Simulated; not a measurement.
Reactions of C4H8O3, SMILES `CCOC(=O)OC`.

Program: an electronic-structure code. Geometries: PBE0-D4/def2-TZVP. ΔE: electronic, gas phase. CCSD(T)/CBS is the MP2 limit (def2-TZVPP, def2-QZVPP) plus CCSD(T) − MP2 in def2-TZVPP, frozen cores. This one scheme is used for every species. Open shells (•) are unrestricted, without spin–orbit coupling. For Se outer-core shells are correlated without core-valence functions, which leaves a few kJ/mol of doubt a bond. Scalar relativity is left out up to krypton. One conformer a species, not always the lowest.

Problem. Order these by ΔE at CCSD(T)/CBS, lowest first. (Estimate.)
A. `CCOC(=O)OC` + H₂ → dimethyl carbonate + CH₄
B. `CCOC(=O)OC` → `COC(=O)O` + ethylene
C. `CCOC(=O)OC` + H₂ → `COC=O` + ethanol
D. `CCOC(=O)OC` → `CO[C]=O`• + `CC[O]`•
E. `CCOC(=O)OC` + `C#CO` → `C#COC(=O)OC` + ethanol
F. `CCOC(=O)OC` + `FB(Cl)[SeH]` → `C[Se]B(F)Cl` + dimethyl carbonate

Solution. A (-13.2 kcal/mol), C (-1.9 kcal/mol), F (+2.4 kcal/mol), E (+9.6 kcal/mol), B (+18.0 kcal/mol), D (+109.0 kcal/mol).

Largest T1 diagnostic: 0.020, for `CO[C]=O`•.

Wall times of runs on species here: PBE0-D4/def2-TZVP vibrational analysis (13 runs), 0.15 s to 2.5 min each. They ran on 2 to 4 threads of various AMD EPYC, Arm Neoverse and Intel Xeon processors (where recorded). Some shared hosts; development build.
